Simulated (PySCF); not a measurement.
Molecule: `P(BC=C)[SiH3]`, C₂H₈BPSi.

Cartesian coordinates in Å; atom numbers follow the order of the lines, from 1:
```xyz
13

C     2.4901    0.4758    0.2692
C     1.7131   -0.5211   -0.1882
B     0.2880   -0.3236   -0.7597
P    -0.7799    1.2136   -0.5253
Si   -2.7671    0.2634   -0.0828
H     3.5212    0.3100    0.5993
H     2.1304    1.5104    0.3113
H     2.1551   -1.5256   -0.2224
H    -0.1779   -1.1523   -1.5109
H    -0.4178    1.6967    0.7642
H    -3.2394   -0.3512   -1.3579
H    -2.7259   -0.7862    0.9807
H    -3.7168    1.3341    0.3439
```

Geometry PBE0-D3(BJ)/def2-SVP throughout; GIAO in PySCF, gas phase, one conformer, non-relativistic; equivalent atoms averaged; basis pcSseg-1.

Task: How do the absolute shieldings σ depend on the functional? (a selection of nuclei; ppm; last column core-seconds on 1 thread of an Arm Neoverse V2, shared host; the GGAs took longer than the global hybrids here, which isn't the general rule, and the cause wasn't traced)

Result: 
| functional | kind | C2 | B3 | Si5 | H9 | H8 | H6 | H7 | H11/H12/H13 | H10 | core-s |
| --- | --- | --- | --- | --- | --- | --- | --- | --- | --- | --- | --- |
| HF | Hartree–Fock | 46.1 | 36.6 | 463.3 | 24.49 | 24.78 | 25.07 | 25.10 | 27.72 | 29.44 | 4.9 |
| LDA | LDA | 21.8 | 11.0 | 405.4 | 22.96 | 23.26 | 24.25 | 24.15 | 26.28 | 27.39 | 11 |
| PBE | GGA | 29.3 | 18.6 | 416.0 | 23.57 | 23.83 | 24.72 | 24.64 | 26.83 | 28.09 | 14 |
| BLYP | GGA | 24.4 | 15.4 | 404.1 | 23.96 | 24.17 | 25.03 | 24.94 | 27.11 | 28.49 | 14 |
| BP86 | GGA | 29.5 | 19.8 | 413.7 | 23.68 | 23.95 | 24.80 | 24.72 | 26.90 | 28.20 | 13 |
| OPBE | GGA | 42.0 | 30.3 | 435.4 | 23.60 | 23.81 | 24.64 | 24.61 | 26.90 | 28.12 | 14 |
| KT2 | GGA | 41.8 | 29.7 | 441.6 | 23.80 | 24.08 | 24.89 | 24.86 | 26.87 | 28.16 | 14 |
| KT3 | GGA | 43.9 | 31.9 | 441.5 | 24.11 | 24.27 | 25.05 | 25.02 | 27.17 | 28.50 | 14 |
| B97-D | GGA | 34.8 | 26.8 | 422.6 | 24.12 | 24.27 | 25.04 | 24.98 | 27.21 | 28.56 | 13 |
| B3LYP | global hybrid | 28.3 | 18.4 | 415.9 | 23.97 | 24.23 | 24.96 | 24.91 | 27.20 | 28.64 | 9.6 |
| PBE0 | global hybrid | 34.2 | 22.4 | 429.9 | 23.66 | 23.97 | 24.69 | 24.66 | 27.00 | 28.36 | 9.3 |
| mPW1PW91 | global hybrid | 33.7 | 22.8 | 427.0 | 23.76 | 24.07 | 24.76 | 24.74 | 27.08 | 28.47 | 9.5 |
| WP04 | global hybrid | 25.4 | 18.5 | 403.3 | 24.86 | 24.82 | 25.40 | 25.37 | 27.91 | 29.31 | 9.8 |
| B97-2 | global hybrid | 37.6 | 27.2 | 432.2 | 23.97 | 24.20 | 24.88 | 24.85 | 27.19 | 28.58 | 9.4 |
| BHandHLYP | global hybrid | 34.2 | 23.7 | 433.1 | 24.11 | 24.39 | 24.95 | 24.93 | 27.38 | 28.91 | 9.4 |
| CAM-B3LYP | range-separated hybrid | 30.2 | 15.9 | 423.1 | 23.78 | 24.19 | 24.82 | 24.80 | 27.19 | 28.66 | 13 |
| wB97X-D | range-separated hybrid | 35.8 | 24.6 | 430.3 | 23.90 | 24.24 | 24.80 | 24.79 | 27.17 | 28.70 | 15 |
| LC-wPBE | range-separated hybrid | 37.0 | 17.0 | 436.8 | 23.52 | 24.10 | 24.60 | 24.63 | 27.20 | 28.61 | 19 |

Task: Which nucleus among those listed moves most, in ppm?

Result: Si5 (silicon bonded to P, 3 H): from 403.3 ppm with WP04 to 463.3 ppm with HF. The smallest spread is 1.15 ppm, at H6. Proton shifts span only some 12 ppm, so a few tenths of a ppm matter as much there as several ppm in carbon.
